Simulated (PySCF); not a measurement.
Isomers of C7H14O3, one GFN2-xTB conformer each. Single-point energies are computed at PBE0/pcSseg-1 (PySCF, gas phase, no added dispersion term), electronic only.

| SMILES | GFN2-xTB relative energy (kJ/mol) |
| --- | --- |
| CO[C@H](C)C(=O)OC(C)C | 35.1 |
| C[C@@H](O)C(=O)OC(C)(C)C | 0.0 |
| CCCCOC(=O)[C@H](C)O | 23.1 |
| CC(C)COC(=O)[C@@H](C)O | 18.7 |

Conformers: `[CH3:1][O:2][C@H:3]([CH3:4])[C:5](=[O:6])[O:7][CH:8]([CH3:9])[CH3:10]` with C1–O2–C3–C4 -171°, O2–C3–C5–O6 8°, C3–C5–O7–C8 -177°, C5–O7–C8–C9 81°; `[CH3:1][C@@H:2]([OH:3])[C:4](=[O:5])[O:6][C:7]([CH3:8])([CH3:9])[CH3:10]` with C1–C2–O3–H 102°, C1–C2–C4–O5 -108°, C2–C4–O6–C7 -178°; `[CH3:1][CH2:2][CH2:3][CH2:4][O:5][C:6](=[O:7])[C@H:8]([CH3:9])[OH:10]` with C1–C2–C3–C4 180°, C2–C3–C4–O5 177°, C3–C4–O5–C6 83°, C4–O5–C6–O7 0°, O5–C6–C8–C9 -73°; `[CH3:1][CH:2]([CH3:3])[CH2:4][O:5][C:6](=[O:7])[C@@H:8]([CH3:9])[OH:10]` with C1–C2–C4–O5 -174°, C2–C4–O5–C6 167°, C4–O5–C6–O7 0°, O5–C6–C8–C9 71°, C6–C8–O10–H -20°.

**Question.** What does PBE0/pcSseg-1 give for the same structures?

**Answer.** 
```tsv
SMILES	PBE0/pcSseg-1 E (Eh)	PBE0/pcSseg-1 (kJ/mol)	GFN2-xTB (kJ/mol)	point group
C[C@@H](O)C(=O)OC(C)(C)C	-500.24511	0.0	0.0	C1
CC(C)COC(=O)[C@@H](C)O	-500.24011	13.1	18.7	C1
CCCCOC(=O)[C@H](C)O	-500.23858	17.1	23.1	C1
CO[C@H](C)C(=O)OC(C)C	-500.22589	50.5	35.1	C1
```

Both levels put the same isomer lowest; measured from each level's own lowest isomer, the values differ by up to 15.4 kJ/mol (CO[C@H](C)C(=O)OC(C)C: 35.1 against 50.5). As drawn, the lowest has an O–H bond, which the highest lacks. Neighbours about 10 kJ/mol apart or less (CC(C)COC(=O)[C@@H](C)O and CCCCOC(=O)[C@H](C)O) can change places with a better method, another conformer or zero-point energy.

**Question.** Which frontier levels, dipoles and rotational constants go with these structures?

**Answer.** 
```csv
SMILES,"HOMO (eV, PBE0/pcSseg-1)",LUMO (eV),dipole (D),"A, B, C (MHz)"
C[C@@H](O)C(=O)OC(C)(C)C,-7.73,0.14,3.40,"2420, 801.1, 726.4"
CC(C)COC(=O)[C@@H](C)O,-7.82,0.11,3.31,"2912, 583.2, 540.1"
CCCCOC(=O)[C@H](C)O,-7.82,0.12,3.03,"3454, 506.6, 474.5"
CO[C@H](C)C(=O)OC(C)C,-7.31,0.29,2.58,"2485, 706.4, 664.8"
```

Run times: 4 timed runs behind this (PBE0/pcSseg-1 NMR shielding; inputs of 24 atoms) needed 49 s to 2.7 min of wall time each, on one thread of Arm Neoverse V1 or Arm Neoverse V2 (where recorded). Some hosts were shared with other jobs.
